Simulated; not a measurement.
All-electron atom: Tb2+ in [Xe] 4f9.

Calculated with a radial shooting solver on a logarithmic mesh with Libxc functionals: scalar-relativistic Kohn-Sham, r2SCAN, spin-unpolarised, spherical densities, finite nucleus; meta-GGA in the generalised Kohn-Sham scheme; Fermi nuclear charge, rms radius 5.06 fm.

Energy parts (eV):
| part | energy |
|---|---|
| total | -318606.53 |
| kinetic | 342883.40 |
| electron-nucleus | -777732.96 |
| Hartree | 123210.25 |
| exchange-correlation | -6967.23 |

Orbitals (lengths in bohr, moments of r in powers of bohr):
orbital  occ.  eigenvalue (eV)   <1/r>      <r^2>
1s          2        -51943.09   73.09  0.0006318
2s          2        -8644.018   16.99   0.009886
2p          6        -7679.253   15.81   0.007990
3s          2        -1935.983   6.254    0.06528
3p          6        -1636.905   5.864    0.06557
3d         10        -1247.164   5.554    0.05508
4s          2        -398.5058   2.621     0.3311
4p          6        -299.5744   2.408     0.3743
4d         10        -163.2305   2.120     0.4524
4f          9         -16.4187   1.514      1.074
5s          2         -62.7023  0.9922      1.992
5p          6         -39.4661  0.8348      2.746

The highest occupied level is 4f at -16.419 eV. Summed over all electrons, <r^2> = 38.70 bohr^2, which gives a Langevin (diamagnetic) susceptibility term of -30.7 x 10^-6 cm^3/mol. The density falls to 0.001 e/bohr^3 at r = 3.41 bohr. For comparison, the ionisation energy in NIST's Atomic Spectra Database is 21.82 eV (semi-empirical). In exact Kohn-Sham theory the highest level is minus the ionisation energy, but local and semilocal functionals leave it too shallow, through self-interaction and a potential that decays too fast; potentials with the right tail come closer. The electron density at the nucleus is 7.199e+05 e/bohr^3 (large components only).

Run on one thread of a shared host, so times are rough (Arm Neoverse N1): 0.17 s of CPU time, 0.17 s wall, 13 iterations on 2254 mesh points.

Beside tabulated values, note that spin-unpolarised runs miss the spin-polarisation part of the exchange energy of open shells.
